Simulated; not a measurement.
Cost and result up the ladder for trans-Ni(OH)2(en)2 (C₄H₁₈N₄NiO₂) (29 atoms). The state is a triplet with charge 0. Geometry: PBE-D4/def2-SVP.

Cartesian coordinates in Å:
```
C -1.0909 -1.4725 2.3129
C -0.4256 -2.5539 1.4575
C 0.8647 1.6190 -2.3366
C 0.5490 2.6266 -1.2279
N -0.4992 -0.1708 2.0247
N -0.3846 -2.1247 0.0620
N 1.2262 0.3325 -1.7469
N -0.3787 2.0404 -0.2670
Ni 0.0142 -0.0303 -0.0285
O 1.8771 0.0847 0.8262
O -1.8683 -0.1037 -0.8439
H 2.2546 -0.8170 0.8415
H -1.7708 -0.2137 -1.8104
H 0.5412 -0.1068 2.1525
H -0.9745 0.5925 2.5179
H -1.0259 -1.7772 3.3854
H -2.1710 -1.4240 2.0528
H 0.6185 -2.7115 1.8105
H -0.9687 -3.5161 1.6211
H -1.3107 -1.7847 -0.3135
H 0.0176 -2.8377 -0.5554
H 1.9640 0.3934 -0.9945
H 1.4856 -0.3633 -2.4541
H 1.6547 2.0553 -2.9945
H -0.0384 1.4763 -2.9719
H 1.4902 2.8737 -0.6898
H 0.1836 3.5710 -1.6990
H -1.2833 1.6871 -0.6668
H -0.5506 2.6554 0.5356
```

The program on 2 threads of AMD EPYC 7R13 on a shared host and a share (18 GiB) of an NVIDIA H100 80GB HBM3. Times are rough, and most runs start from the orbitals of an earlier one. PBE0-D4/def2-TZVP serves as the yardstick here, not as an exact answer. Differences are given only for rows in sets of like size (and for xTB, whose basis is part of the method), since another set adds its own error. Binding counts from free atoms at the same level (C triplet, N quartet, Ni triplet, O triplet, H doublet; other spins of the atoms weren't run), without zero-point energy or a counterpoise term.

Correlated methods freeze 15 core orbitals; core or outer-core shells of Ni are correlated, in sets that lack core-valence functions. Single mean-field runs in def2-TZVP are fitted with def2-universal-jkfit. No other spin state of charge 0 was run.

Run but left out: HF/STO-3G (⟨S²⟩ 3.01, where a pure state has 2.00).

Correlated methods converge slowly with the basis.

```csv
level,functions,wall time,binding energy per atom (eV),difference from PBE0-D4/def2-TZVP (eV)
PBE-D4/def2-SVP,261,3 s,3.93,–
PBE0-D4/def2-SVP,261,3.7 s,3.83,–
PBE0-D4/def2-TZVP,463,3.9 s,3.77,0.00
MP2/def2-TZVP,463,4.6 s,3.67,-0.11
PBE-D4/def2-TZVP (with forces),463,4.7 s,3.86,0.09
r2SCAN-D4/def2-TZVP,463,5 s,3.78,0.00
B97M-V/def2-TZVP,463,6.5 s,3.76,-0.02
```
